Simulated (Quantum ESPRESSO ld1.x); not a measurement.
All-electron atom: Fr in [Rn] 7p1 (not the ground configuration).

All-electron calculation, Dirac Kohn-Sham, PBEsol, spin-unpolarised, spherical densities, point nucleus; open shells are shared between the two j in proportion to 2j + 1. Program: ld1.x of Quantum ESPRESSO 7.5.

Energy parts (Ry):
part                      energy
total                  -48644.94
kinetic                 58040.08
electron-nucleus      -124264.21
Hartree                 18432.57
exchange-correlation     -853.38

Orbitals (lengths in bohr, moments of r in powers of bohr; <r^-3> diverges for s and p1/2):
orbital	occ.	eigenvalue (Ry)	<1/r>	<r^2>	<r^-3>	small-component weight
1s1/2	2	-7436.56	111.6	0.0003053	-	1.12e-01
2s1/2	2	-1359.12	27.88	0.004541	-	2.61e-02
2p1/2	2	-1307.94	27.79	0.003165	-	2.62e-02
2p3/2	4	-1094.15	21.36	0.004338	28860	2.26e-02
3s1/2	2	-335.242	10.19	0.02938	-	8.88e-03
3p1/2	2	-312.075	10.09	0.02655	-	8.83e-03
3p3/2	4	-263.567	8.396	0.03277	6986	7.78e-03
3d3/2	4	-226.216	8.299	0.02478	1236	7.67e-03
3d5/2	6	-216.110	7.940	0.02645	980.4	7.40e-03
4s1/2	2	-81.1379	4.350	0.1384	-	3.14e-03
4p1/2	2	-70.9028	4.238	0.1392	-	3.04e-03
4p3/2	4	-58.6242	3.653	0.1685	1781	2.64e-03
4d3/2	4	-42.1333	3.466	0.1711	291.0	2.43e-03
4d5/2	6	-39.8498	3.340	0.1808	225.1	2.33e-03
4f5/2	6	-18.2839	3.043	0.1840	52.91	1.98e-03
4f7/2	8	-17.7239	2.996	0.1892	49.84	1.94e-03
5s1/2	2	-16.3335	1.876	0.6299	-	9.35e-04
5p1/2	2	-12.5763	1.760	0.7001	-	8.44e-04
5p3/2	4	-9.93892	1.546	0.8549	379.5	7.11e-04
5d3/2	4	-4.53327	1.300	1.181	47.53	5.24e-04
5d5/2	6	-4.16780	1.254	1.260	36.12	4.95e-04
6s1/2	2	-2.19073	0.7432	3.489	-	1.92e-04
6p1/2	2	-1.25447	0.6339	4.732	-	1.41e-04
6p3/2	4	-0.91458	0.5482	6.149	46.62	1.08e-04
7p1/2	0.333333	-0.10312	0.1608	64.43	-	7.95e-06
7p3/2	0.666667	-0.08786	0.1446	77.00	2.163	6.38e-06

The highest occupied level is 7p3/2 at -1.195 eV. Summed over all electrons, <r^2> = 138.4 bohr^2, which gives a Langevin (diamagnetic) susceptibility term of -110 x 10^-6 cm^3/mol.

Timing: the run behind this took 1.5 s (wall time) on one thread (processor not recorded).
